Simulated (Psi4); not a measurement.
Ag$_{2}$ (SMILES [Ag][Ag]), singlet, at a GFN2-xTB geometry (such geometries of metal compounds can be far from the true shape) (core potentials on Ag).

Input for Psi4:
```
memory 2 GB

molecule {
0 1
  Ag   -0.00000000   -0.00000000   -1.29645102
  Ag    0.00000000    0.00000000    1.29645102
}

set basis def2-sv(p)

energy('pbe0')
print_variables()
```

**Question.** What nuclear repulsion energy does PBE0/def2-SV(P) (Psi4) give?

**Answer.** 73.6754 Eh

**Question.** What number of basis functions does PBE0/def2-SV(P) give?

**Answer.** 48

**Question.** Estimate the total energy that PBE0/def2-SV(P) returns for this input.

**Answer.** -293.9154 Eh
